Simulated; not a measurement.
The numbers below are computed, except where a source is named.
Task: Valence configurations of Fm (all share [Rn]). Code: a radial shooting solver on a logarithmic mesh with Libxc functionals. Model: Dirac Kohn-Sham, BLYP, spin-unpolarised, spherical densities, point nucleus; open shells fill j = l - 1/2 first. Order these by energy: 5f12 7s2; 5f11 6d1 7s2; 5f12.5 7s0.5 7p1; 5f12 7s1 7p1; 5f12 7s1.5 7p0.5; 5f12 6d1 7s1; 5f11.5 6d0.5 7s2; 5f11 7s2 7p1; 5f12.5 7s1.5; 5f11 7s1 7p2.

Result: From the lowest, in eV above it: 5f12 7s2 0.000; 5f12.5 7s1.5 0.641; 5f12 7s1.5 7p0.5 1.421; 5f11.5 6d0.5 7s2 1.889; 5f12 7s1 7p1 2.900; 5f12.5 7s0.5 7p1 3.287; 5f12 6d1 7s1 3.334; 5f11 6d1 7s2 4.580; 5f11 7s2 7p1 5.162; 5f11 7s1 7p2 8.781. NIST lists [Rn] 5f12 7s2 as the ground configuration; this level of theory agrees among the configurations tried. The energies are those of spherical spin-averaged densities, not of single terms.

Time and hardware: 10 timed runs behind this took 0.26 to 0.52 s of wall time each (median 0.29 s), on one thread (processor not recorded).
